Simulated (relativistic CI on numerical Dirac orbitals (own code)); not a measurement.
Sensitivity of the levels of Sg LXXXIV to α and to the nuclear radius

Method of calculation: Dirac-Coulomb-Breit CI, orbitals from a KLI potential per configuration, derivatives by finite differences, unscaled Slater integrals, QED left out (own radial code, finite nucleus).

Configurations in the expansion (outside the closed core [Ne]): 3s²3p⁶3d⁵, 3s²3p⁵3d⁶, 3s²3p⁴3d⁷, 3s3p⁶3d⁶, 3p⁶3d⁷, 3s3p⁵3d⁷, 3s²3p⁶3d⁴4s, 3s²3p⁶3d³4s². Levels of other configurations are missing.

With x = (α/α₀)² − 1 an excitation energy changes as ω = ω₀ + qx; K = 2q/ω₀ is the relative enhancement. Terms are leading LS components, so labels can repeat. The field-shift factor is F = δν/δ⟨r²⟩ for the transition from the lowest level.

Lowest level 3s²3p⁶3d⁵ ²D5/2.

```tsv
Level	ω₀ (cm⁻¹)	q (cm⁻¹)	K	F (GHz/fm²)
3s²3p⁶3d⁵ ⁶S5/2	2940721	3.246e+06	2.21	566
3s²3p⁶3d⁵ ²H11/2	3059111	3.173e+06	2.07	568
3s²3p⁶3d⁵ ⁴G7/2	3067178	3.219e+06	2.1	566
3s²3p⁶3d⁵ ⁴D3/2	3109959	3.25e+06	2.09	567
3s²3p⁶3d⁵ ²G9/2	3155189	3.207e+06	2.03	570
3s²3p⁶3d⁵ ²D5/2	3220235	3.229e+06	2.01	570
3s²3p⁶3d⁵ ²F7/2	3270404	3.227e+06	1.97	571
3s²3p⁶3d⁵ ²S1/2	3309947	3.268e+06	1.97	572
3s²3p⁶3d⁵ ²D3/2	3545906	3.281e+06	1.85	589
3s²3p⁶3d⁵ ⁶S5/2	5998644	6.493e+06	2.16	1130
3s²3p⁶3d⁵ ⁴G11/2	6087768	6.427e+06	2.11	1130
3s²3p⁶3d⁵ ⁴D7/2	6108304	6.473e+06	2.12	1130
3s²3p⁶3d⁵ ⁴G9/2	6122577	6.446e+06	2.11	1130
```

At this charge energies of transitions that change n are usually good to better than 1 %, and those within a shell (Δn = 0) to a few per cent.
